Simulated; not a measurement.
Reactions of C$_{3}$H$_{9}$NSi, SMILES `CC([SiH3])C=N`.

Program: an electronic-structure code. Geometries: PBE0-D4/def2-TZVP. ΔE: electronic, gas phase. CBS: MP2 limit from def2 TZ/QZ plus the TZ coupled-cluster correction, frozen cores. This one scheme is used for every species, atoms too. Open shells (•) are unrestricted, without spin–orbit coupling. Spin–orbit coupling would lower the free atoms: a little for C, Si. Each species was taken in one conformer, which may not be the lowest.

(1) Order these by ΔE at CCSD(T)/CBS, lowest first. (Estimate.)
A. `CC([SiH3])C=N` → `C=CCN[SiH3]`
B. `CC([SiH3])C=N` → `C=C([SiH3])NC`
C. `CC([SiH3])C=N` → 3 C• + 9 H• + N• + Si•
D. `CC([SiH3])C=N` + `NBO` → `N=COBN` + `CC[SiH3]`
E. `CC([SiH3])C=N` + H₂ → `N=CC[SiH3]` + CH₄
F. `CC([SiH3])C=N` + H–F → `CC(F)C=N` + SiH₄
G. `CC([SiH3])C=N` + `O[Si]Cl` → `CO[Si]Cl` + `N=CC[SiH3]`

Largest T1 diagnostic: 0.014, for `N=COBN`.

Answers

(1) E (-72.1 kJ/mol), A (-23.2 kJ/mol), D (-0.1 kJ/mol), B (+37.3 kJ/mol), G (+47.4 kJ/mol), F (+63.7 kJ/mol), C (+5193.3 kJ/mol).

Wall times of runs on species here (2 to 14 atoms): PBE0-D4/def2-TZVP relaxation (14 runs), 0.15 to 67 s each; PBE0-D4/def2-TZVP vibrational analysis (11 runs), 0.15 s to 4.2 min each. They ran on 2 to 4 threads of Arm Neoverse V1 or Arm Neoverse V2 (where recorded). Some hosts were shared, and the program was a development build.
